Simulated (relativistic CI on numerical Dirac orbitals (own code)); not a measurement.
Mc92+: q coefficients and field-shift factors

Computed by Dirac-Coulomb-Breit CI, orbitals from a KLI potential per configuration, derivatives by finite differences, unscaled Slater integrals, QED left out (own radial code, finite nucleus).

Configuration list (outside the closed core [Ne]): 3s²3p⁶3d⁵, 3s²3p⁵3d⁶, 3s²3p⁴3d⁷, 3s3p⁶3d⁶, 3p⁶3d⁷, 3s²3p⁶3d⁴4s, 3s3p⁵3d⁷, 3s²3p⁶3d³4s². Levels of other configurations are missing.

With x = (α/α₀)² − 1 an excitation energy changes as ω = ω₀ + qx; K = 2q/ω₀ is the relative enhancement. Terms are leading LS components, so labels can repeat. The field-shift factor is F = δν/δ⟨r²⟩ for the transition from the lowest level.

Lowest level 3s²3p⁶3d⁵ ²D5/2.

| Level | ω₀ (cm⁻¹) | q (cm⁻¹) | K | F (GHz/fm²) |
| --- | --- | --- | --- | --- |
| 3s²3p⁶3d⁵ ⁴P5/2 | 4341442 | 4.757e+06 | 2.19 | 1590 |
| 3s²3p⁶3d⁵ ²H11/2 | 4454866 | 4.662e+06 | 2.09 | 1590 |
| 3s²3p⁶3d⁵ ⁴G7/2 | 4474160 | 4.723e+06 | 2.11 | 1590 |
| 3s²3p⁶3d⁵ ⁴D3/2 | 4528452 | 4.762e+06 | 2.1 | 1600 |
| 3s²3p⁶3d⁵ ²G9/2 | 4568320 | 4.706e+06 | 2.06 | 1600 |
| 3s²3p⁶3d⁵ ²D5/2 | 4645042 | 4.733e+06 | 2.04 | 1600 |
| 3s²3p⁶3d⁵ ²G7/2 | 4699636 | 4.732e+06 | 2.01 | 1600 |
| 3s²3p⁶3d⁵ ²S1/2 | 4753270 | 4.778e+06 | 2.01 | 1600 |
| 3s²3p⁶3d⁵ ²D3/2 | 5015693 | 4.794e+06 | 1.91 | 1640 |
| 3s²3p⁶3d⁵ ⁶S5/2 | 8812050 | 9.522e+06 | 2.16 | 3180 |
| 3s²3p⁶3d⁵ ⁴G11/2 | 8894958 | 9.433e+06 | 2.12 | 3190 |
| 3s²3p⁶3d⁵ ⁴D7/2 | 8927961 | 9.493e+06 | 2.13 | 3180 |
| 3s²3p⁶3d⁵ ²I13/2 | 8933508 | 9.38e+06 | 2.1 | 3190 |
| 3s²3p⁶3d⁵ ⁴G9/2 | 8937624 | 9.459e+06 | 2.12 | 3180 |
| 3s²3p⁵3d⁶ ⁴G°11/2 | 9037134 | 5.294e+06 | 1.17 | 2920 |
| 3s²3p⁶3d⁵ ⁴D1/2 | 9063900 | 9.537e+06 | 2.1 | 3190 |
| 3s²3p⁶3d⁵ ²F5/2 | 9065751 | 9.497e+06 | 2.1 | 3190 |
| 3s²3p⁶3d⁵ ⁴P3/2 | 9070356 | 9.53e+06 | 2.1 | 3200 |
| 3s²3p⁶3d⁵ ²H9/2 | 9122990 | 9.475e+06 | 2.08 | 3210 |
| 3s²3p⁶3d⁵ ²G7/2 | 9153083 | 9.461e+06 | 2.07 | 3190 |
| 3s²3p⁵3d⁶ ²D°5/2 | 9174784 | 5.344e+06 | 1.16 | 2860 |
| 3s²3p⁵3d⁶ ⁴F°9/2 | 9189599 | 5.326e+06 | 1.16 | 2880 |
| 3s²3p⁶3d⁵ ²D3/2 | 9197042 | 9.49e+06 | 2.06 | 3180 |

At this charge energies of transitions that change n are usually good to better than 1 %, and those within a shell (Δn = 0) to a few per cent.
